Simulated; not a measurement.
Results at the PBE0-D4/def2-TZVP geometry: HOMO energy (B3LYP/def2-TZVPP) -6.55 eV; HOMO energy (ωB97M-V/def2-TZVPP) -9.02 eV; HOMO energy (PBE/def2-TZVPP) -5.49 eV.

Each molecule was computed in one conformer, which needn't be the lowest.

(1) Which molecule gave them?
A. `CSBO`
B. `BSC(F)[SiH3]`
C. `NC(O)(F)C=S`
D. `FB1[CH2][AlH][Se]1`

## Answers

(1) C. The others give `BSC(F)[SiH3]`: -8.10, -10.49, -7.16; `FB1[CH2][AlH][Se]1`: -7.23, -9.55, -6.43; `CSBO`: -6.88, -9.28, -5.93.

B3LYP here is the variant with VWN-RPA as its local correlation; programs differ in this.

Wall-clock times of runs on species here: PBE0-D4/def2-TZVP vibrational analysis (3 runs), 1.7 to 3.3 min each. They ran on 2 to 4 threads of Arm Neoverse V2 or Intel Xeon Platinum 8488C (where recorded). Some shared hosts; development build.
